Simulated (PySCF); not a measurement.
# How methods differ on the excitation energy of Rn

Rn [Rn] (1S) → Rn [Xe] 4f14 5d10 6s2 6p5 6d1 (high-spin determinant), as a difference of total energies. Computed with PySCF 2.14 in aug-cc-pwCVTZ-DK3, with the spin-free X2C one-electron Hamiltonian (Gaussian nucleus). Correlated levels: valence: [Xe] 4f14 5d10 frozen; valence and next inner shell: [Kr] 4d10 4f14 frozen. The calculations carry no spin-orbit coupling.

| method | excitation energy (eV) |
| --- | --- |
| UHF | 9.743 |
| LDA | 10.051 |
| PBE | 9.772 |
| PBE0 | 9.935 |
| r2SCAN | 9.991 |
| MP2 (valence) | 10.212 |
| SCS-MP2 (valence) | 10.237 |
| MP2 (valence and next inner shell) | 10.447 |
| SCS-MP2 (valence and next inner shell) | 10.398 |

Problem. How much does correlation contribute at MP2 (valence and next inner shell)?

Solution. 10.447 − (9.743) = 0.704 eV, measured against UHF.

A first-order spin-orbit estimate (lowest level to lowest level, LS coupling) adds -0.984 eV.

The promoted electron is Rydberg-like, and one or two diffuse shells describe it only roughly, which tends to raise the upper state.

In the upper state the promoted electron has a positive orbital energy at LDA, PBE, r2SCAN, so the basis confines it.

One determinant can mix LS terms or lose the atom's symmetry, so its energy needn't be that of a pure term.
